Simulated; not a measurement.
Results of a calculation; reference values are marked as such.
Question: Species: Sg II. Configuration: [Rn] 5f14 6d3 7s2. Code: a radial shooting solver on a logarithmic mesh with Libxc functionals. Model: non-relativistic Kohn-Sham, SCAN, spin-polarised, spherical densities, point nucleus; open shells are filled with parallel spins first (spin-orbit coupling, left out, can overturn this in heavy ions); meta-GGA in the generalised Kohn-Sham scheme; relativity is left out, which matters for an element this heavy. Some entries of the table are withheld. Estimate them.

orbital  occ.  eigenvalue (hartree)  <1/r> (bohr^-1)  <r> (bohr)
1s up       1             -4958.911            105.4     0.01425
1s down     1             -4958.911            105.4     0.01425
2s up       1             -886.4094            25.18     0.05931
2s down     1             -886.4085            25.18     0.05931
2p up       3             -861.5324            25.21     0.04994
2p down     3             -861.5307            25.21     0.04994
3s down     1             -234.8330            10.05      0.1460
3s up       1             -234.8329            10.05      0.1460
3p down     3             -222.1782            10.01      0.1381
3p up       3             -222.1779            10.01      0.1381
3d up       5             -198.5639            9.968      0.1190
3d down     5             -198.5634            9.968      0.1190
4s up       1             -64.43863            4.689      0.3036
4s down     1             -64.43714            4.689      0.3036
4p up       3             -58.26734            4.613      0.3011
4p down     3             -58.26537            4.613      0.3011
4d up       5             -46.73586            4.478      0.2934
4d down     5             -46.73295            4.478      0.2934
4f up       7             -30.65048            4.286      0.2728
4f down     7             -30.64753            4.286      0.2728
5s up       1             -15.12138            2.263      0.6041
5s down     1             -15.11562            2.263      0.6041
5p up       3             -12.49936            2.177      0.6219
5p down     3             -12.49340            2.177      0.6218
5d up       5              -7.80064            1.990      0.6668
5d down     5              -7.79316            1.991      0.6664
6s up       1              -2.49003           0.9676       1.333
6s down     1              -2.41953           0.9735       1.326
5f up       7              -2.02934            1.594      0.8164
5f down     7              -2.01396            1.599      0.8125
6p up       3                   (1)           0.8692         (2)
6p down     3                   (3)           0.8757         (4)
6d up       3              -0.58939           0.6288       2.020
7s up       1              -0.43069           0.3817       3.273
7s down     1              -0.39149           0.3519       3.503

Answer: 
(1) 6p up eigenvalue (hartree): -1.71831
(2) 6p up <r> (bohr): 1.474
(3) 6p down eigenvalue (hartree): -1.64366
(4) 6p down <r> (bohr): 1.463

Timing: the run behind this took 2 s on one thread (processor not recorded).
